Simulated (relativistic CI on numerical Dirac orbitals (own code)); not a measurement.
Radial parameters of Pu86+

Method of calculation: Dirac-Coulomb-Breit CI, separate exchange-only KLI orbitals for each configuration, model QED, unscaled Slater integrals (own radial code, finite nucleus).

Slater integrals F^k, G^k are unscaled and averaged over j, outside the closed core 1s2; ζ comes from projecting the Hamiltonian with its Breit term on Σ l·s of the shell.

- 2s²2p⁴: F^2(2p,2p) = 1.8448e+06, ζ(2p) = 2.3691e+07 cm⁻¹; <r>(2p) = 0.04966, <r^2>(2p) = 0.003052 (bohr units).
- 2s2p⁵: G^1(2s,2p) = 2.0627e+06, ζ(2p) = 2.3669e+07 cm⁻¹; <r>(2s) = 0.05356, <r^2>(2s) = 0.003461, <r>(2p) = 0.0497, <r^2>(2p) = 0.003056 (bohr units).
- 2s²2p³3s: F^2(2p,2p) = 1.8527e+06, ζ(2p) = 2.3903e+07, G^1(2p,3s) = 211800 cm⁻¹; <r>(2p) = 0.04946, <r^2>(2p) = 0.003027, <r>(3s) = 0.1291, <r^2>(3s) = 0.0192 (bohr units).

Averages of the first 10 configurations, taken without configuration mixing, which lowers the lowest level and can move excited configurations by several eV; other configurations of the list can lie among them:

```csv
Configuration,Parity,States,Average energy above the lowest level (eV)
2s²2p⁴,even,15,2947.3
2s2p⁵,odd,12,6514.8
2p⁶,even,1,10168.3
2s²2p³3s,odd,40,18265.3
2s²2p³3p,even,120,19300.3
2p⁵3s,odd,12,25406.7
2s²2p³3d,odd,200,20061.6
2p⁵3p,even,36,26422.5
2p⁵3d,odd,60,27184.8
2s2p⁴3s,even,60,21792.8
```

The run behind this took 0.61 s (wall time) on one thread (processor not recorded).
